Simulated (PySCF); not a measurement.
Po: excitation energy

Po [Xe] 4f14 5d10 6s2 6p4 (3P) → Po [Xe] 4f14 5d10 6s1 6p5 (3P), as a difference of total energies. Computed with PySCF 2.14 in aug-cc-pwCVTZ-DK3 with one added diffuse shell each of s, d, f type (12s10p9d6f1g, 138 functions), with scalar relativity by spin-free X2C-1e. Correlated levels: valence: [Xe] 4f14 5d10 frozen; valence and next inner shell: [Kr] 4d10 4f14 frozen. The calculations carry no spin-orbit coupling.

```
                                method  excitation energy (eV)
                                   UHF                  11.891
                                   LDA                  11.356
                                   PBE                  11.258
                                  PBE0                  11.459
                                r2SCAN                  11.417
                         MP2 (valence)                  11.163
                     SCS-MP2 (valence)                  11.055
    MP2 (valence and next inner shell)                  11.297
SCS-MP2 (valence and next inner shell)                  11.144
```

Task: How much does correlation contribute at MP2 (valence and next inner shell)?

Result: 11.297 − (11.891) = -0.594 eV, measured against UHF.

Spin-orbit coupling is strong in these open shells (close to jj coupling). The scalar numbers leave it out and a first-order estimate fails, so it can dominate the gap to the real levels.

The upper state lies above the first ionisation limit, where it may autoionise and the basis confines it.
